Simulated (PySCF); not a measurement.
Ions at one geometry of [Tl(CO)]3+

PySCF 2.14.0, RKS PBE0, Tl def2-SVP with ECP60, C def2-SVP, O def2-SVP; non-relativistic Hamiltonian with scalar-relativistic core potentials where named; density fitting; no spin-orbit coupling; singlets restricted, open shells unrestricted. The geometry is relaxed for charge +3, singlet, vacuum:

```xyz
3

Tl    0.0000    0.0000   -0.4123
C     0.0000    0.0000    1.8802
O     0.0000    0.0000    2.9898
```

Energies count from the relaxed state; an electron taken off or put on is at rest in vacuum. Charges and spins are Mulliken's.

| state | energy (eV) | spin squared | charge on Tl1 (e) | spin on Tl1 (e) | dipole about the centre of mass (D) |
| --- | --- | --- | --- | --- | --- |
| charge +3, singlet, vacuum | 0.00 | 0.00 | 2.10 | 0.00 | 4.14 |
| charge +4, doublet, vacuum | 35.52 | 0.75 | 2.47 | -0.02 | 12.32 |

Question: What does the state charge +2, doublet, vacuum give?

Answer: energy (eV) -25.26, spin squared 0.76, charge on Tl1 (e) 1.45, spin on Tl1 (e) 0.69, dipole about the centre of mass (D) 3.07.

With an electron taken off (doublet) the charges change, summed by element, by Tl +0.37 e, C +0.28 e, O +0.35 e. The vertical ionisation energy is 35.52 eV, against −ε(HOMO) = 32.71 eV of the relaxed state. The level lies 2.8 eV too high, as is usual for semilocal functionals and global hybrids, which keep a self-interaction error.

With an electron put on (doublet) the charges change, summed by element, by Tl -0.66 e, C -0.17 e, O -0.18 e. The vertical electron affinity is 25.26 eV, against −ε(LUMO) = 27.94 eV of the relaxed state.

Open shells may have lower solutions than those found.
